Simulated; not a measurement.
`C=[CH][GaH][F]` + HBr → `C=CBr` + `[F][GaH2]`  (substitution at a C–Ga bond)

Calculated with an electronic-structure code (gas phase, PBE0-D4/def2-TZVP geometries, no zero-point term in ΔE). CBS: MP2 limit from def2 TZ/QZ plus the TZ coupled-cluster correction, frozen cores. DFT in def2-TZVPP. B3LYP here is the variant with VWN-RPA as its local correlation; programs differ in this. HSE06 is defined as in plane-wave codes. For Br, Ga outer-core shells are correlated without core-valence functions, which leaves a few kJ/mol of doubt a bond. Scalar relativity is left out up to krypton. Each species was taken in one conformer, which may not be the lowest.

`C=[CH][GaH][F]`:

Cartesian coordinates in Å:
```
C -1.201 -0.217 -0.772
C -0.135 -0.647 -0.099
Ga 1.100 0.604 0.713
F 2.453 -0.124 1.577
H -1.422 0.840 -0.895
H -1.909 -0.900 -1.237
H 0.032 -1.718 -0.010
H 1.083 2.161 0.722
```

HBr:

Z-matrix (Å, degrees):
```
Br
H 1 1.420
```

`C=CBr`:

Z-matrix (Å, degrees):
```
C
C 1 1.319
H 1 1.084 2 119.4
H 1 1.083 2 122.5 3 180.0
Br 2 1.881 1 123.4 3 180.0
H 2 1.082 1 124.1 3 -0.0
```

`[F][GaH2]`:

Cartesian coordinates in Å:
```
F 1.460 0.724 0.110
Ga -0.112 -0.056 -0.009
H -0.095 -1.383 -0.819
H -1.252 0.715 0.717
```

```tsv
level	ΔE (kJ/mol)	difference from CCSD(T)/CBS
LDA (SPW92)	44.5	-13.0
PBE-D4	44.6	-12.9
revPBE-D4	43.6	-13.9
BLYP-D4	45.8	-11.7
r2SCAN-D4	48.1	-9.4
B97M-V	42.1	-15.4
PBE0-D4	48.9	-8.6
B3LYP-D4	49.3	-8.2
r2SCANh-D4	49.4	-8.1
r2SCAN0-D4	51.1	-6.4
HSE06-D4	48.8	-8.7
BHLYP-D4	53.7	-3.8
CAM-B3LYP-D4	51.2	-6.3
ωB97M-V	50.9	-6.6
B2PLYP	50.7	-6.8
PBE-QIDH	52.5	-5.0
PBE	43.6	-13.9
revPBE	43.2	-14.3
BLYP	44.3	-13.2
PBE0	48.0	-9.5
r2SCANh	48.9	-8.6
r2SCAN0	50.7	-6.8
HSE06	47.8	-9.7
BHLYP	51.8	-5.7
LC-ωPBE	51.0	-6.5
RPA@PBE/def2-TZVPP	54.0	-3.5
HF/def2-SVP	60.9	3.4
MP2/def2-SVP	60.2	2.7
CCSD/def2-SVP	60.8	3.3
CCSD(T)/def2-SVP	60.0	2.5
HF/def2-TZVPP	54.5	-3.0
SCS-MP2/def2-TZVPP	52.4	-5.1
CCSD/def2-TZVPP	56.4	-1.1
CCSD(T)/def2-TZVPP	55.5	-2.0
HF/def2-QZVPP	53.5	-4.0
MP2/def2-QZVPP	55.2	-2.3
SCS-MP2/def2-QZVPP	53.0	-4.5
HF/CBS(def2)	53.3	-4.2
MP2/CBS(def2)	56.4	-1.1
CCSD/CBS(def2)	58.4	0.9
CCSD(T)/CBS	57.5	0
```

Largest T1 diagnostic among the species: 0.014.

From PBE to PBE0 (25 % exact exchange), in def2-TZVPP and without D4, ΔE moves by +4.3 kJ/mol. Leaving LDA and LC-ωPBE aside and taking each functional with its dispersion term where it has one, the values spread over 11.6 kJ/mol, from B97M-V to BHLYP-D4.

CCSD(T)/CBS has its own doubt, a few kJ/mol and more with outer-core shells, so smaller differences from it don't rank the levels.

Wall times of runs on species here (2 to 8 atoms): revPBE-D4/def2-TZVPP single point (4 runs), 0.59 to 1 s each on 2 to 4 threads; PBE0-D4/def2-TZVPP single point (4 runs), 0.5 to 2.5 s each on 2 to 4 threads; CCSD(T)/def2-SVP single point (4 runs), 0.45 to 2.9 s each on 2 to 4 threads; r2SCANh-D4/def2-TZVPP single point (4 runs), 0.85 to 3.1 s each on 2 to 4 threads; CCSD(T)/def2-QZVPP single point (2 runs), 6.5 to 7 s each on 2 threads, plus one NVIDIA H100 GPU for one of the runs; PBE0-D4/def2-TZVP vibrational analysis (4 runs), 3.5 to 62 s each on 2 to 4 threads. They ran on AMD EPYC 7R13 or Arm Neoverse V2 (where recorded). Some hosts and some GPUs were shared, so the times are rough. The program was a development build.
